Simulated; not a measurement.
Consider the substitution at a C–B bond: `CB(C)[SiH3]` + `[SH][Au]` → `C[S][Au]` + `CB[SiH3]`.

Calculated with an electronic-structure code (gas phase, PBE0-D4/def2-TZVP geometries, no zero-point term in ΔE). CCSD(T)/CBS adds triple-zeta CCSD(T) − MP2 to the extrapolated MP2 energy (def2 sets, frozen cores). Functionals use def2-TZVPP. B3LYP here is the variant with VWN-RPA as its local correlation; programs differ in this. HSE06 is defined as in plane-wave codes. def2 core potentials past Kr. For Au outer-core shells are correlated without core-valence functions, which leaves a few kJ/mol of doubt a bond.

Question: Is it downhill or uphill in electronic energy at CCSD(T)/CBS, and by how much? (An estimate is asked.)

Answer: The calculation gave: Uphill: ΔE = +64.9 kJ/mol.

Question: What do these levels give: LDA (SPW92), B3LYP-D4, CAM-B3LYP-D4, ωB97M-V, PBE-QIDH, PBE, r2SCANh, HSE06, MP2/def2-TZVPP, SCS-MP2/def2-TZVPP, CCSD(T)/def2-TZVPP, CCSD/CBS(def2)? (An estimate is asked.)

Answer: the program gave: LDA (SPW92) 69.3, B3LYP-D4 63.8, CAM-B3LYP-D4 69.2, ωB97M-V 71.7, PBE-QIDH 67.7, PBE 62.2, r2SCANh 66.6, HSE06 66.6, MP2/def2-TZVPP 63.6, SCS-MP2/def2-TZVPP 61.0, CCSD(T)/def2-TZVPP 66.1, CCSD/CBS(def2) 66.7 kJ/mol.

Largest T1 diagnostic among the species: 0.025, so the coupled-cluster value is less sure than usual.

From r2SCAN to r2SCAN0 (25 % exact exchange), in def2-TZVPP and without D4, ΔE moves by +3.6 kJ/mol. In def2-TZVPP, CCSD(T) changes the Hartree–Fock value by −3.0 kJ/mol (the triples alone add −1.7 kJ/mol) and MP2 changes it by −5.5 kJ/mol. Leaving LDA and LC-ωPBE aside and taking each functional with its dispersion term where it has one, the values, not all of them listed here, spread over 12.8 kJ/mol, from BLYP-D4 to B97M-V. LDA lies +7.2 kJ/mol from PBE without D4.

Wall times of runs on species here (3 to 13 atoms): LC-wPBE/def2-TZVPP single point, 1.9 s on 2 threads; CAM-B3LYP-D4/def2-TZVPP single point (4 runs), 1.9 to 3.4 s each on 2 to 4 threads; wB97M-V/def2-TZVPP single point (4 runs), 5.5 to 13 s each on 2 to 4 threads; PBE0-D4/def2-TZVP vibrational analysis (4 runs), 16 s to 1.8 min each on 2 to 4 threads. The processor was Arm Neoverse V2 (where recorded). Some hosts were shared, so the times are rough. The program was a development build.
